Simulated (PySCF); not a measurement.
An unknown is described by computed data only.

Formula: C8H7N.

| Property | Result |
| --- | --- |
| NMR, other nuclei | isotropic shieldings of nuclei other than C and H, by class: 45 (1 N) ppm [GIAO B97-2/pcSseg-1] |
| Polarisability | 100.9 au [CAM-B3LYP/def2-SVPD] |
| Dipole | 1.20 D [CAM-B3LYP/def2-SVPD] |
| 13C NMR | chemical shifts (computed TMS as zero) by class: 134.3 (1 C), 126.1 (1 C), 122.3 (1 C), 118.2 (1 C), 117.7 (1 C), 113.1 (1 C), 112.0 (1 C), 101.8 (1 C) ppm [GIAO B97-2/pcSseg-1] |
| 1H NMR | chemical shifts (computed TMS as zero) by class: 7.80 (1 H), 7.36 (1 H), 7.24 (1 H), 6.91 (1 H), 6.63 (1 H), 6.60 (1 H), 6.48 (1 H) ppm [GIAO B97-2/pcSseg-1] |
| UV, first state | lowest singlet excitation: 3.93 eV (316 nm, f = 0.050) [TDDFT CAM-B3LYP/def2-SVPD] |
| Rotational structure | rotational constants A, B, C: 3.956, 1.685, 1.182 GHz [PBE0-D3(BJ)/def2-SVP] |
| Valence photoelectron | vertical ionisation energy: 7.27 eV [ΔSCF CAM-B3LYP/def2-SVPD] |
| Couplings | largest of the computed one-bond spin–spin couplings (means over like bonds): 13C–1H +195.9, 13C–1H +185.8, 13C–1H +182.5, 13C–1H +177.6, 13C–1H +172.2, 13C–1H +171.5, 13C–1H +170.2 Hz [B3LYP/pcJ-1, spin–dipole term left out] |
| UV, strongest line | among the 10 lowest singlet transitions: S4 at 5.91 eV (210 nm, f = 0.691) [TDDFT CAM-B3LYP/def2-SVPD] |

Electronic properties: PySCF, gas phase, density fitting. Levels stand in brackets. Geometry: PBE0-D3(BJ)/def2-SVP; no solvent, vibrations or thermal averaging. NMR classes are plain means over equivalent atoms (diastereotopic ones count apart unless rotation or inversion swaps them), as if these changed places fast.

Task: What is the compound? Reason from the data.

Result: Numbering: `[cH:1]1[cH:2][cH:3][n:4]2[cH:5][cH:6][cH:7][c:8]2[cH:9]1`. Its formula, C8H7N, gives 6 degrees of unsaturation: 2 rings and 4 π bonds in the structure found (Kekulé form). 8 carbons fall into 8 classes; from least to most shielded: ring-fusion aromatic carbon [C8] (134.3 ppm), aromatic CH next to a ring nitrogen [C3] (126.1 ppm), aromatic CH carbon [C9] (122.3 ppm), aromatic CH carbon [C1] (118.2 ppm), aromatic CH carbon [C6] (117.7 ppm), aromatic CH carbon [C2] (113.1 ppm), aromatic CH next to a ring nitrogen [C5] (112.0 ppm), aromatic CH carbon [C7] (101.8 ppm). Hydrogen classes from least to most shielded: 1 H on an aromatic CH next to a ring nitrogen, C3 (7.80 ppm), 1 H on an aromatic CH carbon, C9 (7.36 ppm), 1 H on an aromatic CH next to a ring nitrogen, C5 (7.24 ppm), 1 H on an aromatic CH carbon, C6 (6.91 ppm), 1 H on an aromatic CH carbon, C1 (6.63 ppm), 1 H on an aromatic CH carbon, C7 (6.60 ppm), 1 H on an aromatic CH carbon, C2 (6.48 ppm). The other shieldings belong to: 45 ppm, pyrrole-type nitrogen [N4]. The couplings run between: +195.9 Hz, aromatic CH next to a ring nitrogen [C5] and its hydrogen; +185.8 Hz, aromatic CH next to a ring nitrogen [C3] and its hydrogen; +182.5 Hz, aromatic CH carbon [C7] and its hydrogen; +177.6 Hz, aromatic CH carbon [C6] and its hydrogen; +172.2 Hz, aromatic CH carbon [C2] and its hydrogen; +171.5 Hz, aromatic CH carbon [C1] and its hydrogen; +170.2 Hz, aromatic CH carbon [C9] and its hydrogen. The first electron is taken from the HOMO, whose largest Löwdin shares are 0.19 on an aromatic CH carbon, 0.18 on an aromatic CH next to a ring nitrogen, 0.11 on an aromatic CH carbon and 0.10 on an aromatic CH next to a ring nitrogen. The optimised geometry has point group Cs and is an asymmetric top. Structure: `C1=CC2=CC=CN2C=C1`. Computed isomers that give other values at the same levels: `CC=C=C=C=C(C)C#N` (rotational constant A: 4.169 GHz; this holds for the one conformer computed); `N#CC1=CC=CC12CC2` (lowest singlet excitation: 4.50 eV (275 nm, f = 0.167)); `C#Cc1ccc(N)cc1` (rotational constant A: 5.615 GHz; this holds for the one conformer computed). The assignments are read from this structure; whether some other isomer fits the data as well wasn't checked.

Wall time of the runs with 16 atoms in the input: B97-2/pcSseg-1 NMR shielding, 21 s; PBE0-D3(BJ)/def2-SVP geometry optimisation (3 runs), 45 to 78 s each; B3LYP/pcJ-1 indirect spin-spin coupling, 56 s; TDDFT CAM-B3LYP/def2-SVPD (2 runs), 90 s to 1.8 min each. They ran on one thread of Arm Neoverse V1 or Arm Neoverse V2 (where recorded). This isn't a like-for-like benchmark. Some hosts were shared with other jobs.
